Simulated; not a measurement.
Input:

Input:
```yaml
crystal:
  periodic: [false, false, false]
  atoms:
    - {symbol: B, position_ang: [0.31842589, -0.56037109, -0.14305916]}
    - {symbol: F, position_ang: [0.23682574, 0.07215484, 1.09084122]}
    - {symbol: F, position_ang: [-0.41372902, 0.23916243, -1.01136391]}
basis:
  gaussian:
    orbitals: def2-TZVP
hamiltonian:
  xc: b3lyp
  dispersion: d3bj
total_charge: -1
phonons: {temperatures: {t_min: 298.15, t_max: 298.15, t_step: 100}}
```

What final total energy does it print?

-224.71114 Eh (B3LYP-D3(BJ)/def2-TZVP). The basis has 93 functions.
